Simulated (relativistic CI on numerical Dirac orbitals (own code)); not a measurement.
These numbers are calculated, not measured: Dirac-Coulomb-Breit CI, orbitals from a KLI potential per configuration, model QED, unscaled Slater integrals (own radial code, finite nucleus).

CI space (outside the closed core [Ar] 3d10): 4s2 4p2, 4s 4p3, 4s2 4p 4d, 4p4, 4s2 4d2, 4s2 4p 4f, 4s 4p2 4d, 4s2 4f2, 4s 4p2 4f, 4p2 4d2, 4s2 4d 4f, 4p3 4d, 4s 4p 4d2, 4p2 4f2, 4p3 4f, 4s 4p 4d 4f, 4s 4p 4f2, 4p2 4d 4f, 4s2 4d 5s, 4s2 4p 5s, 4s2 4f 5s, 4p3 5s, 4s2 4p 5p, 4s 4p 4d 5s, 4s2 4p 5d, 4s 4p2 5s, 4s 4p 4f 5s, 4p2 4d 5s, 4s2 4p 5f, 4s 4p2 5p, 4s2 4p 5g, 4p2 4f 5s, 4s 4p2 5d, 4s2 5s2, 4s 4p2 5f, 4s2 4p 6s. Levels of other configurations are missing.

At this charge energies of transitions that change n are usually good to better than 1 %, and those within a shell (Δn = 0) to a few per cent.

Outline of the computed level scheme of At LIV. Lowest level of each configuration: 4s2 4p2 3P_0 at 0.000 eV; 4s 4p3 3P°_2 at 322.839 eV; 4s2 4p 4d 3F°_2 at 389.727 eV; 4s 4p2 4d 3D_1 at 517.432 eV; 4s2 4p 4f 3G_3 at 652.601 eV; 4p4 3P_2 at 670.734 eV.

Some strong electric-dipole decays among the lowest 45 levels: 4s2 4p 4d 3D°_1 → 4s2 4p2 3P_0 (4.6e+12 s⁻¹); 4s 4p2 4d 3D_2 → 4s 4p3 3P°_2 (3.5e+12 s⁻¹); 4s2 4p 4d 3P°_0 → 4s2 4p2 3P_1 (3.3e+12 s⁻¹); 4s2 4p 4d 3P°_1 → 4s2 4p2 3P_1 (3.0e+12 s⁻¹); 4s2 4p 4d 3F°_3 → 4s2 4p2 1D_2 (2.9e+12 s⁻¹); 4s 4p2 4d 3D_3 → 4s 4p3 3P°_2 (2.9e+12 s⁻¹); 4s2 4p 4d 3D°_2 → 4s2 4p2 1D_2 (2.4e+12 s⁻¹); 4s 4p2 4d 3P_1 → 4s 4p3 3P°_2 (2.3e+12 s⁻¹).

LS names give the leading component of a level, which can be under half, so a name can repeat, a term be missing and a line seem to break the LS rules.

The calculation behind this needed 3.2 s on one thread (processor not recorded).
